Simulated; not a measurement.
Reactions of `[NH2][Zn][CH2]O`.

Computed with an electronic-structure code on PBE0-D4/def2-TZVP structures; ΔE is electronic, products minus reactants. CCSD(T)/CBS adds triple-zeta CCSD(T) − MP2 to the extrapolated MP2 energy (def2 sets, frozen cores). This one scheme is used for every species, atoms too. For atomizations the MP2-based limit and the directly extrapolated one differ by several kJ/mol either way, and by 10 to 25 for some Ge, Se and Sn compounds, so smaller differences from it don't rank the levels. DFT in def2-TZVPP. B3LYP here is the variant with VWN-RPA as its local correlation; programs differ in this. Open shells (•) are unrestricted, without spin–orbit coupling. Spin–orbit coupling would lower the free atoms: a little for C, O. Elements past krypton have def2 core potentials. Bonds to As, I, Zn are less sure, by a few kJ/mol each and by 10 to 20 or more in all where they break to atoms, as the def2 sets lack core-valence functions. Scalar relativity is left out up to krypton. Each species was taken in one conformer, which may not be the lowest.

```csv
reaction,ωB97X-V (eV),CCSD/CBS(def2) (eV),PBE0-D4 (eV),B3LYP-D4 (eV),CCSD(T)/CBS(def2) (eV)
`[NH2][Zn][CH2]O` → C• + 5 H• + N• + O• + Zn (atom),29.86,29.24,29.63,29.56,29.76
`[NH2][Zn][CH2]O` + H₂ → `[CH3][Zn][NH2]` + H₂O,-1.39,-1.51,-1.44,-1.38,-1.48
`[NH2][Zn][CH2]O` + BH₃ → `[BH2][Zn][NH2]` + CH₃OH,-0.24,-0.23,-0.30,-0.26,-0.23
`[NH2][Zn][CH2]O` + CH₄ → `[CH3][Zn][CH2]O` + NH₃,0.49,0.50,0.43,0.48,0.49
`[NH2][Zn][CH2]O` + HI → `O[CH2][Zn][I]` + NH₃,-1.46,-1.54,-1.56,-1.51,-1.52
`[NH2][Zn][CH2]O` + `C#C[SiH3]` → `C#C[SiH2]CO` + `[NH2][ZnH]`,-0.26,-0.20,-0.28,-0.25,-0.20
`[NH2][Zn][CH2]O` + H–F → `[NH2][Zn][CH2]F` + H₂O,-0.07,-0.02,-0.04,-0.09,-0.01
`[NH2][Zn][CH2]O` + CH₃SH → `C[S][Zn][NH2]` + CH₃OH,-1.18,-1.23,-1.21,-1.19,-1.22
`[NH2][Zn][CH2]O` + arsine → `OC[AsH2]` + `[NH2][ZnH]`,0.01,0.05,0.00,0.00,0.04
`[NH2][Zn][CH2]O` + H–F → `O[CH2][Zn][F]` + NH₃,-0.71,-0.66,-0.68,-0.75,-0.64
```

Largest T1 diagnostic: 0.017, for Zn (atom).

Wall-clock times of runs on species here (2 to 11 atoms): CCSD(T)/def2-TZVPP single point (13 runs), 0.1 to 98 s each; PBE0-D4/def2-TZVPP single point (22 runs), 0.05 to 3.1 s each; B3LYP-D4/def2-TZVPP single point (22 runs), 0.1 to 5 s each; wB97X-V/def2-TZVPP single point (22 runs), 0.15 to 9 s each; PBE0-D4/def2-TZVP relaxation (22 runs), 0.15 s to 2.4 min each; PBE0-D4/def2-TZVP vibrational analysis (21 runs), 0.15 s to 2.9 min each. They ran on 2 to 4 threads of various AMD EPYC, Arm Neoverse and Intel Xeon processors (where recorded). Some hosts were shared, so the times are rough. The program was a development build.
